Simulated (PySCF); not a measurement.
# Spin-rotation constants: `C=C1[C@@H](C)O[C@@H]1F`, C5H7FO

Geometry (Å), atoms numbered from 1 in this order:
```xyz
14

C     1.414   -1.170    0.611
C     0.739   -0.126    0.186
C    -0.416    0.152   -0.743
C    -1.758   -0.451   -0.373
O    -0.310    1.561   -0.422
C     0.789    1.360    0.419
F     1.925    1.963   -0.062
H     1.176   -2.165    0.275
H     2.230   -1.065    1.306
H    -0.191   -0.018   -1.803
H    -1.972   -0.275    0.678
H    -2.542    0.004   -0.972
H    -1.738   -1.521   -0.560
H     0.652    1.749    1.438
```

Level of theory: GIAO KT2/MINI magnetisability, rotational g tensor and spin-rotation constants, non-relativistic, gas phase in PySCF. Geometry: GFN2-xTB.

Problem. Give the nuclear spin-rotation constants along the inertial axes (H = +C I·J) beside the isotropic shieldings.

Solution. Rotational constants 4.0843, 2.4584, 1.6707 GHz. A star marks the isotopologue with that one atom substituted, in its own axes.
```tsv
atom	isotope	Caa (kHz)	Cbb (kHz)	Ccc (kHz)	mean (kHz)	σ (ppm)
F7	19F	4.627	0.266	1.642	2.178	340.0
H8	1H	-0.050	-0.162	-0.179	-0.130	24.8
H9	1H	-0.040	-0.163	-0.175	-0.126	24.5
H10	1H	-0.495	-0.301	0.088	-0.236	25.6
H11	1H	-0.518	-0.335	0.024	-0.276	29.0
H12	1H	-0.426	-0.043	-0.208	-0.226	28.8
H13	1H	-0.330	-0.131	-0.199	-0.220	29.1
H14	1H	-0.435	-0.284	0.088	-0.211	24.2
C1	13C*	0.970	0.620	0.181	0.590	123.6
C2	13C*	1.026	0.685	0.255	0.655	106.8
C3	13C*	0.765	0.325	0.284	0.458	148.2
C4	13C*	0.374	0.220	0.151	0.248	196.6
O5	17O*	-0.174	-0.227	-0.199	-0.200	289.9
C6	13C*	0.796	0.477	0.328	0.534	126.1
```
For the geometry as given, no vibrational averaging.

Run time: the PySCF run behind this (14 atoms in its input) took 6.8 s of wall time on one thread of Arm Neoverse V1, with a peak memory of 0.46 GiB. The host was shared with other jobs.
